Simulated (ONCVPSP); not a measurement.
## Which change was made? (Np, ONCV)

ONCVPSP 4.0.1 input, shortened (lines: element, Z, core and valence counts, functional; n l f; lmax; l rc ep ncon nbas qcut; lloc lpopt rc5 dvloc0; l nproj debl; icmod fcfact rcfact), PBE, fully relativistic:

```
  Np 93.00   13    5        4      upf
    1    0    2.00
    2    0    2.00
    2    1    6.00
    3    0    2.00
    3    1    6.00
    3    2   10.00
    4    0    2.00
    4    1    6.00
    4    2   10.00
    4    3   14.00
    5    0    2.00
    5    1    6.00
    5    2   10.00
    5    3    4.00
    6    0    2.00
    6    1    6.00
    6    2    1.50
    7    0    1.50
    3
    0    2.65    0.00    4    7    5.60
    1    2.00    0.00    3    6    3.90
    2    4.00    0.00    4    8    3.80
    3    1.90    0.00    4    9    7.30
    4    5    1.70    2.00
    0    2    1.90
    1    2    2.40
    2    2    0.40
    3    2    1.90
    3    2.00    1.45
```

Open shells are filled in proportion to 2j + 1.

Cutoffs, loose and tight: the cutoffs (Ha) at which the residual kinetic energy of the hardest occupied pseudo-wave falls to 1 and 0.1 mHa per electron. They do not see the model core or the augmentation charge, which bear on the density cutoff. Test errors are all-electron minus pseudo excitation energies from the reference, over the configurations 5f4 6s2 6p6 6d1 7s2; 5f4 6s2 6p6 6d1 7s1; 5f4 6s2 6p6 6d1 7s0; 5f4 6s2 6p6 6d2 7s0; variants that change the core or the reference have their own tests.

The base gives: outcome: generated; cutoff, loose: 27 Ha; cutoff, tight: 87 Ha; bound ghosts: d5/2; GHOST(+) flags above zero: s; largest test error (meV): -6.3.

Question: After one change the result is: outcome: generated; cutoff, loose: 35 Ha; cutoff, tight: 40 Ha; bound ghosts: none; GHOST(+) flags above zero: s, p3/2; largest test error (meV): -4.8. Which change was it?
A. s: qcut 5.7; p: qcut 4; d: qcut 3.9; f: qcut 7.4
B. s: qcut 8.2; p: qcut 5.7; d: qcut 5.6; f: qcut 10.7
C. s: qcut 7.5; p: qcut 5.2; d: qcut 5.1; f: qcut 9.8

Answer: C. The others give: s: qcut 8.2; p: qcut 5.7; d: qcut 5.6; f: qcut 10.7 → outcome: failed: oncvpsp_r: lschvkbb convergence ERROR, n= 1 l= 0 | s: qcut 5.7; p: qcut 4; d: qcut 3.9; f: qcut 7.4 → outcome: generated; cutoff, loose: 27 Ha; cutoff, tight: 84 Ha; bound ghosts: none; GHOST(+) flags above zero: s; largest test error (meV): -6.3.

Time and hardware: 4 timed runs behind this (1 unconverged or failed) lasted 3.6 to 10 s of wall time each, on one thread (processor not recorded).
